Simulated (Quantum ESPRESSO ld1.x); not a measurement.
Values are calculated unless marked as measured or tabulated.
Problem. The mean radii <r> (bohr) of the occupied orbitals of an atom or ion are listed with their occupations. Level of theory: Dirac Kohn-Sham, BLYP, spin-unpolarised, spherical densities, point nucleus (ld1.x of Quantum ESPRESSO 7.5).

| orbital | occ. | <r> |
|---|---|---|
| 1s1/2 | 2 | 0.01257 |
| 2s1/2 | 2 | 0.05193 |
| 2p1/2 | 2 | 0.04175 |
| 2p3/2 | 4 | 0.05270 |
| 3s1/2 | 2 | 0.1356 |
| 3p1/2 | 2 | 0.1270 |
| 3p3/2 | 4 | 0.1467 |
| 3d3/2 | 4 | 0.1260 |
| 3d5/2 | 6 | 0.1317 |
| 4s1/2 | 2 | 0.2933 |
| 4p1/2 | 2 | 0.2909 |
| 4p3/2 | 4 | 0.3288 |
| 4d3/2 | 4 | 0.3234 |
| 4d5/2 | 6 | 0.3344 |
| 4f5/2 | 6 | 0.3190 |
| 4f7/2 | 8 | 0.3243 |
| 5s1/2 | 2 | 0.6013 |
| 5p1/2 | 2 | 0.6218 |
| 5p3/2 | 4 | 0.7024 |
| 5d3/2 | 4 | 0.7746 |
| 5d5/2 | 6 | 0.8027 |
| 6s1/2 | 2 | 1.332 |
| 6p1/2 | 2 | 1.490 |
| 6p3/2 | 4 | 1.755 |
| 5f5/2 | 6 | 1.214 |
| 5f7/2 | 3 | 1.260 |

Name the element and its charge. Open shells, if any, fill j = l - 1/2 first.

Solution. Z = 97, berkelium, charge +2: Bk2+ in [Rn] 5f9. The 1s radius gives Z: for a bare nucleus <r> = (2 gamma + 1)/(2Z) with gamma = sqrt(1 - (Z/c)^2), 0.01244 bohr for Z = 97, and screening makes it slightly larger (0.01257 here). The occupations add up to 95, and the charge is Z minus that.

Timing: the run behind this needed 1.7 s of wall time on one thread (processor not recorded).
